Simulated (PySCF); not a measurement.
Excitations are Tamm–Dancoff values on a coarser integration grid. The basis has no diffuse functions, so Rydberg states are missing or too high.

Cartesian coordinates (Å):
SMILES: O=S(C)(=O)O
```xyz
9

C      1.0989     0.0981    -0.1165
S     -0.5411    -0.4562     0.2020
O     -0.5636    -1.0891     1.4744
O     -1.0600    -1.1020    -0.9638
O     -1.3150     0.9318     0.3537
H      1.4240     0.7168     0.7179
H      1.1155     0.6539    -1.0522
H      1.7202    -0.7940    -0.1920
H     -1.8788     1.0406    -0.4235
```
Charge 0, multiplicity 1.

Question: What is the computed S1 oscillator strength, S1 excitation (TDA) and total energy (PBE-D3(BJ)/def2-TZVP // PBE0-D3(BJ)/def2-TZVP run with PySCF 2.14.0)?

Answer: 
```yaml
S1 oscillator strength: 0.002
S1 excitation (TDA): 7.20 eV
total_energy: -664.0595 Ha
```
